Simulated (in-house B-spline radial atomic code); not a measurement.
Spin-orbit splittings of orbital energies (j = l + 1/2 less j = l - 1/2) and ratios of mean radii (lower j over upper j) along the 89-electron series, configuration [Rn] 5f3. Computed with a radial B-spline atomic code at the basis-set limit: Dirac-Hartree-Fock, average of the configuration, finite nuclei.

| ion | Z | splitting of 5d (eV) | radius ratio of 5d | splitting of 5f (eV) | radius ratio of 5f | splitting of 6p (eV) | radius ratio of 6p |
| --- | --- | --- | --- | --- | --- | --- | --- |
| U3+ | 92 | 8.4177 | 0.96905 | 0.75834 | 0.97796 | 10.004 | 0.88877 |
| Np4+ | 93 | 9.1703 | 0.96904 | 0.97794 | 0.98117 | 11.517 | 0.89212 |
| Pu5+ | 94 | 9.9776 | 0.96904 | 1.2073 | 0.98284 | 13.197 | 0.89448 |
| Am6+ | 95 | 10.839 | 0.96902 | 1.4492 | 0.98384 | 15.038 | 0.89607 |

Time and hardware: 4 timed runs behind this took 1.5 to 2.8 s of wall time each, on one thread (processor not recorded).
